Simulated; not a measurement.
Si₄C₆⁻. The state is a doublet with charge -1. Geometry PBE-D4/def2-SVP, that of the neutral singlet; atoms count from 1.

```xyz
10

Si   -0.020   -2.545    1.983
Si   -2.376   -1.189   -1.847
Si   -0.905    0.595   -1.562
Si    1.566    3.038   -0.567
C     0.416    1.695   -0.870
C     1.103    0.309    1.080
C    -0.478   -1.471    0.600
C     0.598   -0.870    1.410
C    -1.104   -0.947   -0.556
C     1.200    1.384    0.329
```

The structure comes from a short search, and lower isomers may exist.

Problem. Estimate the Mulliken populations from the PBE0/def2-SVP orbitals of the program.

Solution. 
| atom | charge (e) | spin (α − β) |
| --- | --- | --- |
| Si1 | 0.01 | -0.03 |
| Si2 | 0.01 | -0.13 |
| Si3 | 0.11 | 0.54 |
| Si4 | 0.05 | 0.04 |
| C5 | -0.36 | 0.08 |
| C6 | -0.09 | -0.09 |
| C7 | -0.09 | 0.10 |
| C8 | -0.11 | 0.19 |
| C9 | -0.41 | 0.12 |
| C10 | -0.12 | 0.19 |
Mulliken values and Mayer orders depend strongly on the basis.

Problem. Where does the spin sit?

Solution. Summed by element: Si 0.41, C 0.59, of 1 unpaired in all. Largest on single atoms: Si3 0.54, C8 0.19, C10 0.19.

Problem. And the Mayer bond orders between bonded heavy atoms (over 0.3)?

Solution. Si1–C7 1.21 (1.81 Å); Si1–C8 0.97 (1.88 Å); Si2–Si3 1.02 (2.33 Å); Si2–C9 1.28 (1.83 Å); Si3–C5 1.12 (1.85 Å); Si3–C9 0.94 (1.85 Å); Si4–C5 1.27 (1.79 Å); Si4–C10 0.91 (1.92 Å); C5–C10 0.96 (1.47 Å); C6–C8 1.58 (1.32 Å); C6–C10 1.66 (1.32 Å); C7–C8 0.92 (1.47 Å); C7–C9 1.34 (1.42 Å).
